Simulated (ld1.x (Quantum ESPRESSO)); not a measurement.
Logarithmic derivatives: ytterbium, ultrasoft

Yb, ultrasoft, made with ld1.x (Quantum ESPRESSO) 7.5 (PBEsol, scalar-relativistic). Core [Kr] 4d10, reference 4f14 5s2 5p6 5d0 6s2 6p0. Waves: 5s (bound): rcut 2.00, rcutus 2.20 bohr; 6s (bound): rcut 2.00, rcutus 2.20 bohr; 5p (bound): rcut 2.70, rcutus 3.10 bohr; 6p (bound, empty): rcut 2.70, rcutus 3.10 bohr; 5d (bound, empty): rcut 1.55, rcutus 2.15 bohr; 5d channel at 1 Ry: rcut 1.55, rcutus 2.15 bohr; 4f (bound): rcut 1.30, rcutus 1.45 bohr; 4f channel at 5.1 Ry: rcut 1.30, rcutus 1.45 bohr. Local part: all-electron potential smoothed inside 2.65 bohr (lloc = -1). Core correction: a·sin(br)/r model core inside 0.75 bohr. Augmentation charge: PSQ, radius 1.30 bohr.

The phase is arctan(r·u′/u) with u = r·R(r), unwrapped; energies in Ry, scanned from -6 to 5 Ry. A pole is an energy at which the radial function vanishes at the test radius. The pseudo phase is shifted by a multiple of π to meet the all-electron one at the reference energy, and phase errors are pseudo minus all-electron; the curves can meet again beyond the range given. Levels narrower than the energy grid can be missing from the lists of poles.

Problem. For each channel, where are the poles, and over which energies does the pseudopotential scatter like the atom?

Solution.

```csv
channel,radius (bohr),reference energy (Ry),"poles, all-electron","poles, pseudo",unbroken range about the reference energy with phases within 0.05 rad,phase error 1 Ry above the reference energy (rad)
s,3.35,-0.29,"-4.03, 1.11","-4.03, 1.08, 4.84",below 2.4,-0.003
p,3.35,-0.08,"-1.98, 2.19","-1.98, 1.07",-2.0 to 0.2,-0.275
d,3.35,-0.05,"0.45, 4.18","0.45, 4.19",the whole range,+0.000
f,3.35,-0.22,"-0.21, 2.78","-0.21, 2.84",below 1.0,+0.019
```

The ghost test of this file was not conclusive. Its overlap operator is not positive definite in a basis up to 400 Ry (lowest eigenvalue p -0.09), so the file is unfit for use: the generalised eigenproblem breaks down once the basis is large enough, and its test numbers describe a broken file.

Phases in the d channel:

```tsv
E (Ry)	all-electron	pseudo
-6.00	1.448	1.448
-5.48	1.443	1.443
-4.96	1.436	1.436
-4.44	1.428	1.428
-3.92	1.419	1.419
-3.40	1.408	1.408
-2.88	1.393	1.393
-2.36	1.374	1.374
-1.84	1.346	1.346
-1.32	1.301	1.301
-0.80	1.207	1.207
-0.28	0.776	0.776
0.24	-1.399	-1.399
0.76	-1.709	-1.709
1.28	-1.917	-1.917
1.80	-2.553	-2.553
2.32	-4.122	-4.122
2.84	-4.496	-4.495
3.36	-4.617	-4.617
3.88	-4.683	-4.683
4.40	-4.731	-4.731
4.92	-4.776	-4.775
```

Run time: the calculation behind this took 1.7 s of wall time on one thread (processor not recorded).
